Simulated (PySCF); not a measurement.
C7H12O2.
SMILES with atom numbers: `[CH3:1][C:2]([CH3:3])([CH3:4])[C@@H:5]1[CH2:6][O:7][C:8]1=[O:9]` (hydrogens: H10, H11, H12 on C1; H13, H14, H15 on C3; H16, H17, H18 on C4; H19 on C5; H20, H21 on C6)

Computed by this run: PBE0-D3(BJ)/def2-SVP geometry optimisation, gas phase (PySCF 2.14.0); density fitting, grid level 1; the optimiser is geomeTRIC in internal coordinates, started from a GFN2-xTB structure with every atom displaced at random (about 0.01 Å).

Geometry at step 1:
```
atom  x, y, z in Å
C1     -1.0743   -1.3808   -0.3648
C2     -0.4276   -0.0401   -0.0171
C3     -1.1674    0.6129    1.1492
C4     -0.4812    0.8747   -1.2405
C5      1.0188   -0.3163    0.4161
C6      2.0234    0.8194    0.6275
O7      2.8632    0.2983   -0.4276
C8      1.9941   -0.7215   -0.6759
O9      2.0877   -1.5523   -1.5244
H10    -2.1131   -1.2415   -0.6925
H11    -0.5177   -1.8822   -1.1820
H12    -1.0803   -2.0556    0.5099
H13    -0.7434    1.5969    1.4041
H14    -1.1333   -0.0175    2.0515
H15    -2.2327    0.7679    0.8922
H16    -1.5224    1.0401   -1.5488
H17    -0.0432    1.8653   -1.0423
H18     0.0495    0.4287   -2.1083
H19     1.0240   -1.0494    1.2397
H20     1.6772    1.8329    0.3837
H21     2.5598    0.8243    1.5909
```

**Question.** Give the atomic forces at this geometry.

**Answer.** 
```
atom  Fx (eV/Å)  Fy (eV/Å)  Fz (eV/Å)
  C1      0.242     -0.263     -0.105
  C2     -0.052      0.062      0.067
  C3     -0.258      0.037     -0.016
  C4      0.253     -0.071     -0.305
  C5     -0.050     -0.098     -0.040
  C6      0.121      0.068      0.167
  O7     -0.150     -0.110      0.020
  C8      0.369     -0.074     -0.382
  O9     -0.138      0.142      0.254
 H10     -0.087      0.035     -0.010
 H11     -0.136      0.091      0.221
 H12     -0.009      0.043     -0.094
 H13      0.029      0.007      0.003
 H14      0.015     -0.012      0.005
 H15      0.170     -0.009      0.040
 H16     -0.085     -0.002      0.011
 H17      0.023     -0.008      0.005
 H18     -0.130      0.113      0.258
 H19     -0.016      0.015     -0.008
 H20     -0.033      0.024      0.002
 H21     -0.077      0.009     -0.091
```

The largest, 0.54 eV/Å, acts on C8; the rms over all components is 0.133 eV/Å. The forces sum to zero within rounding, as they must for an isolated molecule in no field.

**Question.** Give the force on C8 in Eh/bohr and in nN.

**Answer.** 0.536 eV/Å ÷ 51.422 = 0.01043 Eh/bohr, and 0.536 eV/Å × 1.602 = 0.86 nN.

**Question.** How far is this geometry from the end of the optimisation?

**Answer.** 0.009 eV above it, and 0.031 Å rms away after alignment. The bonds farthest from their final lengths, with half the difference of the two atoms' forces along the bond (positive lengthens):

```json
{"bond": "C4–H18", "now (Å)": "1.111", "final (Å)": "1.101", "force along bond (eV/Å)": "-0.35"}
{"bond": "C1–H11", "now (Å)": "1.109", "final (Å)": "1.101", "force along bond (eV/Å)": "-0.30"}
{"bond": "C3–H15", "now (Å)": "1.107", "final (Å)": "1.101", "force along bond (eV/Å)": "-0.22"}
{"bond": "O7–C8", "now (Å)": "1.363", "final (Å)": "1.358", "force along bond (eV/Å)": "-0.14"}
{"bond": "C5–C8", "now (Å)": "1.519", "final (Å)": "1.523", "force along bond (eV/Å)": "+0.25"}
{"bond": "C6–H21", "now (Å)": "1.103", "final (Å)": "1.099", "force along bond (eV/Å)": "-0.16"}
```

The angle farthest from its final value is O7–C8–O9, 127.0° against 128.0°.

What follows is the cost of the whole optimisation. The run took 2.9 min wall on one thread, Intel Xeon at 2.70 GHz (x86_64), shared host with 64 logical CPUs at a one-minute load of 60, and the process peaked at 0.77 GiB of memory.
